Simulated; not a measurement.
A set of 12 reactions (redistribution), with CCSD(T)/CBS values in kJ/mol:

| reaction | ΔE |
| --- | --- |
| `[Cl][GeH]` + `C[CH2][Ga]([Cl])[O]C(C)C` → `CC(C)[O][Ge][Cl]` + `C[CH2][GaH][Cl]` | -43.8 |
| `N[Si](N)([SiH3])[SiH3]` + `C=C[Si](O)(O)C=C` → `C=C[Si](N)([SiH3])[SiH3]` + `C=C[Si](N)(O)O` | -15.7 |
| `BC=O` + `C[Si]1(Cl)CN1` → `O=CBCl` + `C[SiH]1CN1` | 11.8 |
| `BCN(B)C` + `C[SiH2]N` → `B[SiH2]N` + `BN(C)CC` | 62.8 |
| `N[SiH]1BO1` + `C=C([SiH3])[SiH3]` → `[SiH3][SiH]1BO1` + `C=C(N)[SiH3]` | 118.2 |
| `C[O][Al]([NH2])[SiH3]` + `O[SiH2][SiH](Cl)Cl` → `[NH2][Al]([SiH3])[SiH2]O` + `CO[SiH](Cl)Cl` | 18.9 |
| `[In][I]` + `[OH][GeH2][F]` → `[F][In]` + `[OH][GeH2][I]` | 53.9 |
| `[CH3][AlH][S]C` + `C=CB(Cl)Cl` → `C[S][AlH][Cl]` + `C=CB(C)Cl` | -86.7 |
| `[F][Zn][O][SiH3]` + `C[O][GeH]([Cl])[O][SiH3]` → `C[O][Zn][O][SiH3]` + `[F][GeH]([Cl])[O][SiH3]` | 20.5 |
| `[SiH3][SiH]1CC1` + `BCC(N)(F)F` → `NC(F)(F)[SiH3]` + `BC[SiH]1CC1` | 3.8 |
| `BBC[SiH3]` + `CC[O][GaH2]` → `BC[SiH3]` + `[BH2][GaH][O]CC` | -3.2 |
| `Cl[SiH2]O[SiH](Cl)Cl` + `C[SiH2][SiH](O)F` → `C[SiH2][SiH](Cl)Cl` + `O[SiH](F)O[SiH2]Cl` | -31.5 |

Isolated molecules relaxed with PBE0-D4/def2-TZVP; ΔE leaves out vibrations. CCSD(T)/CBS is the MP2 limit (def2-TZVPP, def2-QZVPP) plus CCSD(T) − MP2 in def2-TZVPP, frozen cores. Functionals use def2-TZVPP. B3LYP here is the variant with VWN-RPA as its local correlation; programs differ in this. Elements past krypton have def2 core potentials. For Ga, Ge, I, In outer-core shells are correlated without core-valence functions, which leaves a few kJ/mol of doubt a bond. Scalar relativity is left out up to krypton. One conformer a species, not always the lowest.

(1) Give the mean, mean absolute and largest difference (level minus CCSD(T)/CBS, kJ/mol) for: PBE-D4, PBE0-D4, B3LYP-D4, ωB97X-V, B2PLYP, PBE, r2SCAN, PBE0, B3LYP, MP2/def2-TZVPP, HF/def2-QZVPP, MP2/def2-QZVPP, SCS-MP2/def2-QZVPP, HF/CBS(def2). (An estimate is asked.)

The largest T1 diagnostic in the set is 0.021, for `BC=O` (customary mark 0.02).

CCSD(T)/CBS is a level of theory with its own doubt, and the functionals carry their triple-zeta basis error, so these figures describe this set and don't rank the functionals.

Answers

(1) Computed: 
```tsv
level	mean	mean absolute	largest
PBE-D4	-3.4	8.7	-34.8
PBE0-D4	-1.6	4.3	-23.8
B3LYP-D4	-0.8	4.0	-12.7
ωB97X-V	-0.3	2.9	-9.3
B2PLYP	-0.6	3.1	-9.8
PBE	-4.1	8.8	-36.8
r2SCAN	-1.4	5.8	-19.2
PBE0	-2.2	5.0	-25.4
B3LYP	-1.8	4.9	-15.8
MP2/def2-TZVPP	1.1	3.3	8.2
HF/def2-QZVPP	3.3	8.3	25.7
MP2/def2-QZVPP	1.1	3.5	10.0
SCS-MP2/def2-QZVPP	1.2	2.4	10.0
HF/CBS(def2)	3.3	8.3	25.5
```

Wall times of runs on species here (2 to 20 atoms): PBE-D4/def2-TZVPP single point (48 runs), 0.45 to 12 s each on 2 to 4 threads, plus one NVIDIA H100 GPU for 10 of the runs; CCSD(T)/def2-QZVPP single point (4 runs), 3.1 to 9 s each on 2 to 4 threads, plus one NVIDIA H100 GPU for one of the runs; MP2/def2-QZVPP single point (42 runs), 3.7 to 73 s each on 2 to 4 threads, plus one NVIDIA H100 GPU for 9 of the runs; PBE0-D4/def2-TZVP vibrational analysis (34 runs), 4.3 s to 17 min each on 2 to 4 threads, plus one NVIDIA H100 GPU for one of the runs. They ran on various AMD EPYC, Arm Neoverse and Intel Xeon processors (where recorded). Some hosts and some GPUs were shared with other jobs. The program was a development build.
